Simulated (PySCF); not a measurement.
def2 core potentials replace the inner electrons of Bi.

B3LYP has the VWN-RPA correlation part, as in Gaussian. Delta-SCF ions had no search for a lower state. Excitations are Tamm–Dancoff values on a coarser integration grid. The basis has no diffuse functions, so Rydberg states are missing or too high.

# [Bi6O8]2+ (charge 2, multiplicity 1)

Calculation: PySCF with B3LYP-D3(BJ)/def2-SVP // PBE0-D3(BJ)/def2-SVP.

```
Item                                                             Value
--------------------------------------  ------------------------------
HOMO                                                         -14.48 eV
LUMO                                                          -8.97 eV
HOMO–LUMO gap                                                  5.51 eV
S1 excitation (TDA)                                            4.63 eV
S1 oscillator strength                                           0.000
vertical ionisation energy (Delta-SCF)                        16.05 eV
vertical electron affinity (Delta-SCF)                         7.49 eV
total energy                                             -1889.3851 Ha
cost                                    around 30 core-minutes (rough)
```

```xyz
14

Bi     2.5250    -0.0081     0.0058
Bi     0.0081     2.5250     0.0007
Bi    -0.0058    -0.0006     2.5250
Bi    -2.5250     0.0081    -0.0058
Bi    -0.0081    -2.5250    -0.0006
Bi     0.0058     0.0006    -2.5250
O      1.3097     1.3040     1.3118
O      1.3157     1.3046    -1.3051
O      1.3013    -1.3130     1.3112
O      1.3073    -1.3123    -1.3058
O     -1.3073     1.3123     1.3058
O     -1.3013     1.3130    -1.3111
O     -1.3157    -1.3046     1.3052
O     -1.3097    -1.3040    -1.3118
```
Charge +2, spin multiplicity 1.
